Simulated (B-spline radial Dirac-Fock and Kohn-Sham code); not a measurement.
## Magnetic form factor of the 4d shell of Cm⁵⁸⁺

System: curium as Cm⁵⁸⁺ in the configuration [Kr] 4d2.

The computed values come from an atomic code on a B-spline grid: Dirac-Fock densities. ⟨j_K⟩ is the integral of the 4d radial density with the spherical Bessel function j_K(4πsr), s = sin θ/λ.

```csv
s (Å⁻¹),⟨j0⟩,⟨j2⟩,⟨j4⟩
0,1.0000,0.0000,0.0000
0.05,0.9983,0.0007,0.0000
0.1,0.9931,0.0028,0.0000
0.15,0.9845,0.0062,0.0000
0.2,0.9725,0.0109,0.0000
0.25,0.9574,0.0169,0.0001
0.3,0.9391,0.0241,0.0002
0.35,0.9180,0.0323,0.0004
0.4,0.8941,0.0415,0.0006
0.45,0.8676,0.0516,0.0010
0.5,0.8389,0.0624,0.0015
0.6,0.7754,0.0856,0.0030
0.7,0.7058,0.1102,0.0054
0.8,0.6321,0.1349,0.0087
0.9,0.5566,0.1586,0.0132
1,0.4812,0.1803,0.0188
1.1,0.4080,0.1993,0.0256
1.2,0.3385,0.2147,0.0334
1.4,0.2158,0.2333,0.0518
1.6,0.1201,0.2347,0.0721
```

Radial moments of the shell: ⟨r²⟩ = 0.09427, ⟨r⁴⟩ = 0.01293, ⟨r⁶⟩ = 0.002305 in powers of bohr.
